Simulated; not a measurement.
A nucleus of charge 87.25 with 85 electrons, configuration [Hg] 6p5.

Method: Dirac Kohn-Sham, LDA (Slater exchange, Perdew-Wang correlation), spin-unpolarised, spherical densities, finite nucleus; open shells fill j = l - 1/2 first; Fermi nuclear charge, rms radius 5.6951 fm; computed with a radial shooting solver on a logarithmic mesh with Libxc functionals.

Energy parts (eV):
| part | energy |
|---|---|
| total | -666228.32 |
| kinetic | 793882.75 |
| electron-nucleus | -1699542.85 |
| Hartree | 250907.83 |
| exchange-correlation | -11476.06 |

Orbitals (lengths in bohr, moments of r in powers of bohr; <r^-3> diverges for s and p1/2):
\begin{tabular}{lrrrrrr}
orbital & occ. & eigenvalue (eV) & <r^4> & <r^-3> & <1/r> & small-component weight \\ \hline
1s1/2 & 2 & -101736.9 & 2.595e-07 & - & 111.7 & 1.12e-01 \\
2s1/2 & 2 & -18632.26 & 0.00003613 & - & 27.94 & 2.62e-02 \\
2p1/2 & 2 & -17953.65 & 0.00002093 & - & 27.92 & 2.64e-02 \\
2p3/2 & 4 & -15007.16 & 0.00003649 & 29150 & 21.43 & 2.28e-02 \\
3s1/2 & 2 & -4614.917 & 0.001293 & - & 10.22 & 8.93e-03 \\
3p1/2 & 2 & -4303.223 & 0.001105 & - & 10.14 & 8.89e-03 \\
3p3/2 & 4 & -3634.260 & 0.001659 & 7064 & 8.425 & 7.83e-03 \\
3d3/2 & 4 & -3124.156 & 0.001066 & 1250 & 8.330 & 7.72e-03 \\
3d5/2 & 6 & -2984.781 & 0.001201 & 990.6 & 7.967 & 7.45e-03 \\
4s1/2 & 2 & -1132.865 & 0.02717 & - & 4.367 & 3.17e-03 \\
4p1/2 & 2 & -994.3008 & 0.02804 & - & 4.262 & 3.07e-03 \\
4p3/2 & 4 & -824.5353 & 0.04101 & 1805 & 3.668 & 2.66e-03 \\
4d3/2 & 4 & -599.2307 & 0.04478 & 295.5 & 3.483 & 2.45e-03 \\
4d5/2 & 6 & -567.6423 & 0.04992 & 228.1 & 3.355 & 2.35e-03 \\
4f5/2 & 6 & -272.6668 & 0.06094 & 53.78 & 3.061 & 2.00e-03 \\
4f7/2 & 8 & -264.8916 & 0.06439 & 50.65 & 3.013 & 1.96e-03 \\
5s1/2 & 2 & -243.6571 & 0.5479 & - & 1.891 & 9.50e-04 \\
5p1/2 & 2 & -192.3578 & 0.6872 & - & 1.777 & 8.61e-04 \\
5p3/2 & 4 & -155.4692 & 1.030 & 389.1 & 1.559 & 7.25e-04 \\
5d3/2 & 4 & -81.1013 & 2.071 & 49.16 & 1.316 & 5.37e-04 \\
5d5/2 & 6 & -75.9486 & 2.357 & 37.31 & 1.269 & 5.07e-04 \\
6s1/2 & 2 & -47.2311 & 15.56 & - & 0.7662 & 2.07e-04 \\
6p1/2 & 2 & -33.7653 & 26.74 & - & 0.6675 & 1.59e-04 \\
6p3/2 & 3 & -28.3725 & 41.74 & 55.65 & 0.5868 & 1.28e-04 \\
\end{tabular}

The highest occupied level is 6p3/2 at -28.373 eV. The electron density at the nucleus is 4.156e+06 e/bohr^3. Summed over all electrons, <r^2> = 55.09 bohr^2, which gives a Langevin (diamagnetic) susceptibility term of -43.6 x 10^-6 cm^3/mol.

Time and hardware: the calculation behind this needed 0.22 s of wall time on one thread (processor not recorded).
